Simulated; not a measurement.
A set of 12 reactions (redistribution), with CCSD(T)/CBS values in kJ/mol:

| reaction | ΔE |
| --- | --- |
| `CC[O][Zr]([OH])([F])[Cl]` + `O=C=N[SiH3]` → `O=C=[N][Zr]([OH])([F])[Cl]` + `CCO[SiH3]` | 12.9 |
| `S[SiH](S)Cl` + `CN[SiH2]O` → `CN[SiH](S)Cl` + `O[SiH2]S` | -14.9 |
| `C[O][Ge][SH]` + `C[O][SnH2][NH2]` → `[SH][GeH]` + `C[O][SnH]([NH2])[O]C` | 56.2 |
| `[SiH3]NBS` + `OC[NH][AlH2]` → `OBN[SiH3]` + `[AlH2][NH]CS` | -67.7 |
| `O[SiH](O)N[SiH](Cl)Cl` + `[SiH3]C[SiH](Cl)Cl` → `O[SiH](O)C[SiH](Cl)Cl` + `[SiH3]N[SiH](Cl)Cl` | 8.5 |
| `C=N[SiH2]O[SiH3]` + `[SiH3][AlH][GeH3]` → `C=N[SiH2][AlH][SiH3]` + `[SiH3][O][GeH3]` | 118.1 |
| `[SeH][SeH]` + `C[CH2][In]([F])[F]` → `[F][In]([F])[SeH]` + `CC[SeH]` | -73.6 |
| `[CH3][SnH2][N]=C=O` + `O[SiH2][SnH2][Cl]` → `[CH3][SnH2][SiH2]O` + `O=C=[N][SnH2][Cl]` | 19.6 |
| `C=N[SiH2]O[SiH3]` + `[SH][Al]([SH])[Cl]` → `C=N[SiH2]Cl` + `[SiH3][O][Al]([SH])[SH]` | 16.4 |
| `[CH3][SnH2][N]=C=O` + `C[S][SnH]([F])[F]` → `C[S][SnH2][CH3]` + `O=C=[N][SnH]([F])[F]` | 17.9 |
| `C[N](C)[Ge]([F])([N](C)C)[N](C)C` + `C[O][In]([Cl])[Cl]` → `C[N](C)[Ge]([Cl])([N](C)C)[N](C)C` + `C[O][In]([F])[Cl]` | 52.9 |
| `N[SiH2]P` + `CO[Si](C)(N)F` → `C[Si](N)(F)P` + `CO[SiH2]N` | 2.8 |

Isolated molecules relaxed with PBE0-D4/def2-TZVP; ΔE leaves out vibrations. CCSD(T)/CBS is the MP2 limit (def2-TZVPP, def2-QZVPP) plus CCSD(T) − MP2 in def2-TZVPP, frozen cores. This one scheme is used for every species. Functionals use def2-TZVPP. B3LYP here is the variant with VWN-RPA as its local correlation; programs differ in this. Elements past krypton have def2 core potentials. For Ge, In, Se, Sn, Zr outer-core shells are correlated without core-valence functions, which leaves a few kJ/mol of doubt a bond. Scalar relativity is left out up to krypton. Each species was taken in one conformer, which may not be the lowest.

**Question.** Give the mean, mean absolute and largest difference (level minus CCSD(T)/CBS, kJ/mol) for: PBE-D4, PBE0-D4, ωB97M-V, PBE, r2SCAN, PBE0, B3LYP, MP2/def2-TZVPP, SCS-MP2/def2-TZVPP, CCSD(T)/def2-TZVPP, MP2/def2-QZVPP, SCS-MP2/def2-QZVPP, MP2/CBS(def2), CCSD/CBS(def2). (Best estimate.)

**Answer.** The program gave:
```json
{"level": "PBE-D4", "mean": "0.8", "mean absolute": "5.4", "largest": "-12.3"}
{"level": "PBE0-D4", "mean": "1.1", "mean absolute": "2.6", "largest": "7.5"}
{"level": "ωB97M-V", "mean": "1.3", "mean absolute": "1.6", "largest": "7.3"}
{"level": "PBE", "mean": "1.5", "mean absolute": "5.2", "largest": "12.2"}
{"level": "r2SCAN", "mean": "1.7", "mean absolute": "2.5", "largest": "9.3"}
{"level": "PBE0", "mean": "1.7", "mean absolute": "3.1", "largest": "6.8"}
{"level": "B3LYP", "mean": "2.4", "mean absolute": "3.3", "largest": "9.4"}
{"level": "MP2/def2-TZVPP", "mean": "-0.2", "mean absolute": "2.0", "largest": "8.5"}
{"level": "SCS-MP2/def2-TZVPP", "mean": "-0.2", "mean absolute": "1.7", "largest": "-5.7"}
{"level": "CCSD(T)/def2-TZVPP", "mean": "0.0", "mean absolute": "1.8", "largest": "-5.4"}
{"level": "MP2/def2-QZVPP", "mean": "-0.2", "mean absolute": "1.8", "largest": "6.2"}
{"level": "SCS-MP2/def2-QZVPP", "mean": "-0.4", "mean absolute": "1.2", "largest": "-2.9"}
{"level": "MP2/CBS(def2)", "mean": "-0.2", "mean absolute": "2.2", "largest": "5.0"}
{"level": "CCSD/CBS(def2)", "mean": "0.4", "mean absolute": "1.1", "largest": "4.1"}
```

The largest T1 diagnostic in the set is 0.017, for `O=C=[N][Zr]([OH])([F])[Cl]` (customary mark 0.02).

CCSD(T)/CBS is a level of theory with its own doubt, and the functionals carry their triple-zeta basis error, so these figures describe this set and don't rank the functionals.

Wall-clock times of runs on species here (4 to 29 atoms): PBE-D4/def2-TZVPP single point (46 runs), 0.8 to 14 s each on 2 to 11 threads, plus one NVIDIA H100 GPU for 7 of the runs; B97M-V/def2-TZVPP single point (36 runs), 1.8 to 26 s each on 2 to 11 threads, plus one NVIDIA H100 GPU for 3 of the runs; wB97M-V/def2-TZVPP single point (46 runs), 3 to 41 s each on 2 to 11 threads, plus one NVIDIA H100 GPU for 7 of the runs; CCSD(T)/def2-QZVPP single point (3 runs), 15 to 65 s each on 2 threads, plus one NVIDIA H100 GPU for 2 of the runs; PBE0-D4/def2-TZVP relaxation (46 runs), 8.5 s to 4 min each on 2 to 11 threads, plus one NVIDIA H100 GPU for 12 of the runs; PBE0-D4/def2-TZVP vibrational analysis (34 runs), 17 s to 7.1 min each on 2 to 4 threads, plus one NVIDIA H100 GPU for 5 of the runs. They ran on various AMD EPYC, Arm Neoverse and Intel Xeon processors (where recorded). Some hosts and some GPUs were shared, and the program was a development build.
